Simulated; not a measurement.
Task: Neutral californium: order these configurations by energy. Method: scalar-relativistic Kohn-Sham, PBE, spin-polarised, spherical densities, finite nucleus; Fermi nuclear charge, rms radius of each element as measured or else 0.836 A^(1/3) + 0.57 fm; computed with a radial shooting solver on a logarithmic mesh with Libxc functionals. Open shells are filled with parallel spins first. [Rn] 5f10 6d1 7s1; [Rn] 5f10 7s1 7p1; [Rn] 5f10 7s2; [Rn] 5f9 6d1 7s2; [Rn] 5f9 7s2 7p1.

Result: From the lowest, in eV above it: [Rn] 5f10 7s2 0.000; [Rn] 5f10 6d1 7s1 2.480; [Rn] 5f10 7s1 7p1 2.658; [Rn] 5f9 6d1 7s2 3.157; [Rn] 5f9 7s2 7p1 4.494.

Run times: 5 timed runs behind this took 0.48 to 5.5 s of wall time each (median 0.5 s), on one thread (processor not recorded).
